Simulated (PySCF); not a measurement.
A series of related compounds: `CC/C=P\c1cccc(F)c1`, C$_{9}$H$_{10}$FP; SMILES P(=C/CC)/C(F)(F)C(F)(F)F, C$_{5}$H$_{6}$F$_{5}$P; `CC/C=P\N(CC)CC`, C$_{7}$H$_{16}$NP; `CC/C=P\C(F)(F)F`, C$_{4}$H$_{6}$F$_{3}$P; `CC/C=P\n1cccc1`, C$_{7}$H$_{10}$NP; SMILES CC/C=P/CCCC, C$_{7}$H$_{15}$P; SMILES CC(C)/C=P\C(F)(F)F, C$_{5}$H$_{8}$F$_{3}$P; `CC/C=P/c1ccsc1`, C$_{7}$H$_{9}$PS.

Calculated, not measured (PySCF 2.14): coordinates at the GFN2-xTB level, GIAO PBE0/pcSseg-1 shieldings. Equivalent nuclei averaged, non-relativistic Hamiltonian, single conformer, isolated molecule.

Scale: $^{31}$P (σref 318.38) vs H3PO4 (reference shieldings calculated alike).

Task: How does the $^{31}$P shift change along the series?

Result: 
```csv
compound,change,δ (ppm),HOMO–LUMO gap (eV)
CC/C=P\c1cccc(F)c1,CF3 replaced by 3-FC6H4,279.1,5.49
CC/C=P\C(F)(F)C(F)(F)F,CF3 replaced by C2F5,257.7,5.63
CC/C=P\N(CC)CC,CF3 replaced by NEt2,329.0,4.84
CC/C=P\C(F)(F)F,base,255.1,5.74
CC/C=P\n1cccc1,CF3 replaced by N-pyrrolyl,268.0,4.66
CC/C=P/CCCC,CF3 replaced by nBu,288.2,5.66
CC(C)/C=P\C(F)(F)F,C2H5 replaced by iPr,245.9,5.73
CC/C=P/c1ccsc1,CF3 replaced by 3-thienyl,241.0,5.01
```

Cost: 8 timed runs behind this (PBE0/pcSseg-1 NMR shielding; inputs of 14 to 25 atoms) took 22 s to 2.6 min of wall time each (median 56 s), on one thread of various Arm Neoverse and Intel Xeon processors (where recorded). Some hosts were shared with other jobs, which can slow a run.
